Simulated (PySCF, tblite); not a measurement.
Isomers of C5H15NSi2. Level: GFN2-xTB in tblite, geometry and Hessian alike; calculated harmonic values, unscaled, isolated species. Errors from tens to a few hundred cm⁻¹ against measured bands are possible. Modes of hydrogen on silicon can be 10 to 20 % off. One conformer each.

Electronic energies: PBE0/pcSseg-1 single points on the GFN2-xTB geometries (PySCF, gas phase).

```json
{"SMILES": "C=CN(C)CC([SiH3])[SiH3]", "electronic energy, lowest = 0 (kcal/mol)": "65.3"}
{"SMILES": "C/C=C\\C[SiH2][SiH2]NC", "electronic energy, lowest = 0 (kcal/mol)": "44.2"}
{"SMILES": "CN[Si@@H]1CC[C@H](C)[SiH2]1", "electronic energy, lowest = 0 (kcal/mol)": "21.5"}
{"SMILES": "CCC[C@@H]1C[SiH2]N[SiH2]1", "electronic energy, lowest = 0 (kcal/mol)": "0.0"}
{"SMILES": "CC/C=C\\[SiH2]N[SiH2]C", "electronic energy, lowest = 0 (kcal/mol)": "16.3"}
{"SMILES": "C=CN([SiH3])[C@@H](C)C[SiH3]", "electronic energy, lowest = 0 (kcal/mol)": "51.8"}
```

Problem. How do GFN2-xTB zero-point energies change the relative energies?

Solution. 
```csv
SMILES,ZPE (kcal/mol),of it from modes above 1550 cm⁻¹,electronic (kcal/mol),"with ZPE, lowest = 0 (kcal/mol)",lowest mode (cm⁻¹),rings
CCC[C@@H]1C[SiH2]N[SiH2]1,117.6,60.3,0.0,0.0,61,1
CC/C=C\[SiH2]N[SiH2]C,114.4,63.1,16.3,13.1,22,0
CN[Si@@H]1CC[C@H](C)[SiH2]1,118.6,60.8,21.5,22.5,42,1
C/C=C\C[SiH2][SiH2]NC,114.9,62.5,44.2,41.5,29,0
C=CN([SiH3])[C@@H](C)C[SiH3],112.4,60.7,51.8,46.5,37,0
C=CN(C)CC([SiH3])[SiH3],112.0,60.4,65.3,59.7,42,0
```

The zero-point energies span 6.6 kcal/mol, from `C=CN(C)CC([SiH3])[SiH3]` to `CN[Si@@H]1CC[C@H](C)[SiH2]1`. The order is unchanged.

Problem. And how do the electronic energies of GFN2-xTB itself compare?

Solution. `CCC[C@@H]1C[SiH2]N[SiH2]1` 0.0; `CC/C=C\[SiH2]N[SiH2]C` 22.8; `CN[Si@@H]1CC[C@H](C)[SiH2]1` 30.5; `C/C=C\C[SiH2][SiH2]NC` 45.5; `C=CN([SiH3])[C@@H](C)C[SiH3]` 23.8; `C=CN(C)CC([SiH3])[SiH3]` 49.0 kcal/mol, lowest = 0. Against the energies above, taken from the same isomer `CCC[C@@H]1C[SiH2]N[SiH2]1`, the largest difference is 28.0 kcal/mol.

Problem. What do entropy and thermal enthalpy add at 298.15 K and 1 bar (rigid rotor, harmonic oscillator, one conformer each)?

Solution. 
| SMILES | point group | symmetry number | S (cal/(mol K)) | H − H(0) (kcal/mol) | ZPE + H − H(0) − TS (kcal/mol) |
| --- | --- | --- | --- | --- | --- |
| CCC[C@@H]1C[SiH2]N[SiH2]1 | C1 | 1 | 103.4 | 7.71 | 94.5 |
| CN[Si@@H]1CC[C@H](C)[SiH2]1 | C1 | 1 | 104.9 | 7.96 | 95.3 |
| C/C=C\C[SiH2][SiH2]NC | C1 | 1 | 116.0 | 8.92 | 89.2 |
| C=CN([SiH3])[C@@H](C)C[SiH3] | C1 | 1 | 110.1 | 8.50 | 88.0 |
| C=CN(C)CC([SiH3])[SiH3] | C1 | 1 | 109.9 | 8.57 | 87.8 |

Not tabulated: `CC/C=C\[SiH2]N[SiH2]C` (lowest mode only 22 cm⁻¹).

Wall times with 23 atoms in the input: PBE0/pcSseg-1 NMR shielding in PySCF (6 runs), 47 s to 3.6 min each. They ran on one thread of various Arm Neoverse and Intel Xeon processors. Each time covers all that its run computed. The hosts were shared with other jobs, which can slow a run.
